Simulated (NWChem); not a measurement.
System: C6H10AlN; SMILES of its parts [AlH2][CH3].n1ccccc1

NWChem input:

```
start job
memory heap 200 mb stack 900 mb global 1100 mb
geometry units angstroms noautoz
  Al    -0.711858    -2.029846    -0.007720
  H     -1.568139    -2.085805    -1.372456
  H     -1.589400    -2.088363     1.343369
  C      1.060048    -2.919313     0.004571
  H      1.673985    -2.697434    -0.886069
  H      0.915809    -4.014250     0.007984
  H      1.665055    -2.690581     0.899576
  C      0.273512     2.709763     0.001301
  C     -1.038535     2.239135     0.004155
  C     -1.254018     0.867645     0.002813
  N     -0.245498    -0.012884    -0.001270
  C      1.015105     0.433352    -0.003836
  C      1.318782     1.790480    -0.002682
  H      0.477937     3.783197     0.002265
  H     -1.889080     2.922800     0.007492
  H     -2.262215     0.443029     0.005291
  H      1.795442    -0.331728    -0.006808
  H      2.361238     2.113204    -0.004891
end
basis spherical
  * library def2-svp
end
dft
  xc mn15
  iterations 150
  mulliken
end
task dft energy
```

Parts of the log:

```
             Northwest Computational Chemistry Package (NWChem) 7.3.0
             --------------------------------------------------------

 C1  symmetry detected

                             Geometry "geometry" -> ""
                             -------------------------

 Output coordinates in angstroms (scale by  1.889725989 to convert to a.u.)

  No.       Tag          Charge          X              Y              Z
 ---- ---------------- ---------- -------------- -------------- --------------
    1 Al                  13.0000    -0.71126117    -2.01801052    -0.00479442
    2 H                    1.0000    -1.56819985    -2.06801055    -1.36934893
    3 H                    1.0000    -1.58903522    -2.06815342     1.34648057
    4 C                    6.0000     1.05322960    -2.92209201     0.00795220
    5 H                    1.0000     1.66883443    -2.70603285    -0.88296737
    6 H                    1.0000     0.89994007    -4.01579538     0.01229213
    7 H                    1.0000     1.66025469    -2.69763397     0.90267275
    8 C                    6.0000     0.31327704     2.71329224     0.00015737
    9 C                    6.0000    -1.00261707     2.25353473     0.00360657
   10 C                    6.0000    -1.22943627     0.88387325     0.00343110
   11 N                    7.0000    -0.22823414    -0.00497012    -0.00008349
   12 C                    6.0000     1.03601604     0.43082196    -0.00321644
   13 C                    6.0000     1.35090740     1.78539234    -0.00323100
   14 H                    1.0000     0.52657338     3.78499917     0.00020272
   15 H                    1.0000    -1.84747795     2.94421368     0.00651287
   16 H                    1.0000    -2.24111028     0.46761271     0.00641846
   17 H                    1.0000     1.80999801    -0.34068819    -0.00567946
   18 H                    1.0000     2.39599656     2.09948126    -0.00587061

 Effective nuclear repulsion energy (a.u.)     399.9832896779

                                 NWChem DFT Module
                                 -----------------

 Summary of "ao basis" -> "ao basis" (spherical)
 ------------------------------------------------------------------------------
       Tag                 Description            Shells   Functions and Types
 ---------------- ------------------------------  ------  ---------------------
 Al                         def2-svp                 8       18   4s3p1d
 H                          def2-svp                 3        5   2s1p
 C                          def2-svp                 6       14   3s2p1d
 N                          def2-svp                 6       14   3s2p1d

            General Information
            -------------------
          SCF calculation type: DFT
          Wavefunction type:  closed shell.
          No. of atoms     :    18
          No. of electrons :    66
           Alpha electrons :    33
            Beta electrons :    33
          Charge           :     0
          Spin multiplicity:     1
          Use of symmetry is: off; symmetry adaption is: off
          Maximum number of iterations: 150
          AO basis - number of functions:   166
                     number of shells:    80
          Convergence on energy requested:  1.00D-06
          Convergence on density requested:  1.00D-05
          Convergence on gradient requested:  5.00D-04

              XC Information
              --------------
                         MN15 Method XC Functional
                     Hartree-Fock (Exact) Exchange  0.440
                          MN15 Exchange Functional  1.000
                        MN15 Correlation Potential  1.000

             Grid Information
             ----------------
          Grid used for XC integration:  medium
          Radial quadrature: Mura-Knowles
          Angular quadrature: Lebedev.
          Tag              B.-S. Rad. Rad. Pts. Rad. Cut. Ang. Pts.
          ---              ---------- --------- --------- ---------
          Al                  1.25       88          13.0       590
          H                   0.35       45          15.0       434
          C                   0.70       49          15.0       434
          N                   0.65       49          11.0       434
          Grid pruning is: on
          Number of quadrature shells:   881
          Spatial weights used:  Erf1

      Superposition of Atomic Density Guess
      -------------------------------------

 Sum of atomic energies:        -526.77725207

      Non-variational initial energy
      ------------------------------

 Total energy =    -531.966582
 1-e energy   =   -1512.524861
 2-e energy   =     580.574990
 HOMO         =      -0.304581
 LUMO         =      -0.047963

     ---------------------------------------------
      Total Density - Mulliken Population Analysis
     ---------------------------------------------

    Atom       Charge   Shell Charges
 -----------   ------   -------------------------------------------------------
    1 Al  13    12.36   2.00  1.99  0.90  0.17  5.93  0.71  0.49  0.15
    2 H    1     1.26   0.73  0.52  0.01
    3 H    1     1.26   0.73  0.52  0.01
    4 C    6     6.79   1.99  0.98  0.32  2.16  1.33  0.01
    5 H    1     0.87   0.65  0.19  0.03
    6 H    1     0.87   0.65  0.19  0.03
    7 H    1     0.87   0.65  0.19  0.03
    8 C    6     5.93   1.99  0.97  0.24  1.90  0.79  0.04
    9 C    6     6.15   1.99  0.97  0.28  1.99  0.88  0.03
   10 C    6     5.73   1.99  0.95  0.21  1.81  0.72  0.05
   11 N    7     7.45   1.99  1.04  0.48  2.36  1.55  0.02
   12 C    6     5.73   1.99  0.95  0.22  1.81  0.71  0.05
   13 C    6     6.15   1.99  0.97  0.27  1.99  0.89  0.03
   14 H    1     0.92   0.68  0.22  0.02
   15 H    1     0.91   0.67  0.21  0.02
   16 H    1     0.92   0.68  0.22  0.02
   17 H    1     0.93   0.68  0.22  0.02
   18 H    1     0.91   0.67  0.21  0.02

   convergence    iter        energy       DeltaE   RMS-Dens  Diis-err
 ---------------- ----- ----------------- --------- --------- ---------
 d= 0,ls=0.0,diis     1   -530.9376044216 -9.31D+02  6.99D-03  9.87D-01
 d= 0,ls=0.0,diis     2   -531.0161509131 -7.85D-02  2.77D-03  1.69D-01
 d= 0,ls=0.0,diis     3   -531.0299884125 -1.38D-02  1.05D-03  6.56D-02
 d= 0,ls=0.0,diis     4   -531.0383300669 -8.34D-03  1.99D-04  1.26D-03
 d= 0,ls=0.0,diis     5   -531.0384795623 -1.49D-04  6.76D-05  1.57D-04
  Resetting Diis
 d= 0,ls=0.0,diis     6   -531.0384990373 -1.95D-05  2.18D-05  1.54D-05
 d= 0,ls=0.0,diis     7   -531.0385008636 -1.83D-06  1.75D-05  2.97D-06
 d= 0,ls=0.0,diis     8   -531.0385003836  4.80D-07  1.05D-05  6.74D-06
 d= 0,ls=0.0,diis     9   -531.0385012382 -8.55D-07  1.11D-06  7.27D-08

         Total DFT energy =     -531.038501238159
      One electron energy =    -1518.305141865273
           Coulomb energy =      648.468766251224
    Exchange-Corr. energy =      -61.185415302017
 Nuclear repulsion energy =      399.983289677907

 Numeric. integr. density =       66.000029498449

                       DFT Final Molecular Orbital Analysis
                       ------------------------------------

 Vector   31  Occ=2.000000D+00  E=-3.432522D-01
              MO Center=  2.8D-02,  1.3D+00,  1.1D-04, r^2= 2.9D+00
   Bfn.  Coefficient  Atom+Function         Bfn.  Coefficient  Atom+Function
  ----- ------------  ---------------      ----- ------------  ---------------
   119     -0.318897  12 C  pz               91      0.314501  10 C  pz
    77      0.305147   9 C  pz              133     -0.297844  13 C  pz
    80      0.203533   9 C  pz              122     -0.204092  12 C  pz
    94      0.200073  10 C  pz              136     -0.199300  13 C  pz

 Vector   32  Occ=2.000000D+00  E=-2.804165D-01
              MO Center=  9.4D-03, -2.5D+00,  9.6D-03, r^2= 3.1D+00
   Bfn.  Coefficient  Atom+Function         Bfn.  Coefficient  Atom+Function
  ----- ------------  ---------------      ----- ------------  ---------------
    32      0.361671   4 C  px               35      0.227217   4 C  px
     8     -0.216600   1 Al px               31     -0.208065   4 C  s
    33     -0.199649   4 C  py               24      0.184427   3 H  s
    19      0.179144   2 H  s                11     -0.158380   1 Al px
     5      0.142461   1 Al px               36     -0.140858   4 C  py

 Vector   33  Occ=2.000000D+00  E=-2.732196D-01
              MO Center= -1.3D+00, -2.0D+00, -1.9D-02, r^2= 3.2D+00
   Bfn.  Coefficient  Atom+Function         Bfn.  Coefficient  Atom+Function
  ----- ------------  ---------------      ----- ------------  ---------------
    19      0.330282   2 H  s                24     -0.327212   3 H  s
    20      0.227878   2 H  s                25     -0.227178   3 H  s
    10     -0.218527   1 Al pz               13     -0.189900   1 Al pz
     7      0.140868   1 Al pz               91      0.065848  10 C  pz
   105     -0.063734  11 N  pz               34      0.060890   4 C  pz

 Vector   34  Occ=0.000000D+00  E=-5.350717D-02
              MO Center=  3.6D-02,  1.4D+00, -1.1D-04, r^2= 3.4D+00
   Bfn.  Coefficient  Atom+Function         Bfn.  Coefficient  Atom+Function
  ----- ------------  ---------------      ----- ------------  ---------------
    66      0.483912   8 C  pz              108      0.393860  11 N  pz
    63      0.384697   8 C  pz              105     -0.351658  11 N  pz
    94     -0.253134  10 C  pz               91     -0.246516  10 C  pz
   119     -0.236027  12 C  pz              122     -0.236193  12 C  pz
   136     -0.218102  13 C  pz               80     -0.196571   9 C  pz

[...]
```

Level: MN15/def2-SVP. The geometry was optimised at PBE0/def2-SVP. Not confirmed as a minimum by frequencies.
